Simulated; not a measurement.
Values are calculated unless marked as measured or tabulated.
La3+, configuration [Xe] (the NIST ground configuration). Level of theory: scalar-relativistic Kohn-Sham, LDA (Slater exchange, Perdew-Wang correlation), spin-polarised, spherical densities, point nucleus (a radial shooting solver on a logarithmic mesh with Libxc functionals).

Radial electron density D(r) = 4 pi r^2 rho(r):

```
   r/bohr * D(r) (the largest magnitude, 97.9, reaches the edge; | marks zero)
 0.003555 |          *
 0.004072 |            *
 0.004666 |               *
 0.005388 |                  *
 0.006173 |                     *
 0.007073 |                        *
 0.008168 |                            *
 0.009358 |                                *
  0.01081 |                                   *
  0.01238 |                                      *
  0.01419 |                                        *
  0.01638 |                                         *
  0.01877 |                                         *
   0.0215 |                                        *
  0.02483 |                                      *
  0.02845 |                                     *
   0.0326 |                                    *
  0.03765 |                                    *
  0.04313 |                                       *
  0.04981 |                                           *
  0.05707 |                                                *
  0.06538 |                                                    *
  0.07551 |                                                      *
  0.08651 |                                                     *
  0.09911 |                                                 *
   0.1145 |                                            *
   0.1311 |                                        *
   0.1514 |                                       *
   0.1735 |                                          *
   0.1988 |                                             *
   0.2296 |                                              *
    0.263 |                                          *
   0.3013 |                                 *
    0.348 |                       *
   0.3987 |                 *
   0.4568 |                *
   0.5276 |                 *
   0.6044 |                  *
    0.698 |                 *
   0.7997 |             *
   0.9162 |         *
    1.058 |      *
    1.212 |    *
    1.389 |    *
    1.604 |   *
    1.838 |  *
    2.105 | *
    2.431 |*
    2.786 |*
    3.217 *
    3.686 *
    4.223 *
    4.877 *
    5.587 *
```

D(r) has 4 maxima, at r = 0.0175, 0.0773, 0.219, 0.609 bohr, and minima at 0.0337, 0.144, 0.446 bohr, inside which lie 1.96, 11.17, 28.92 electrons.

The run behind this took 0.34 s on one thread of Arm Neoverse N1. The host was shared with other jobs, which can slow a run.
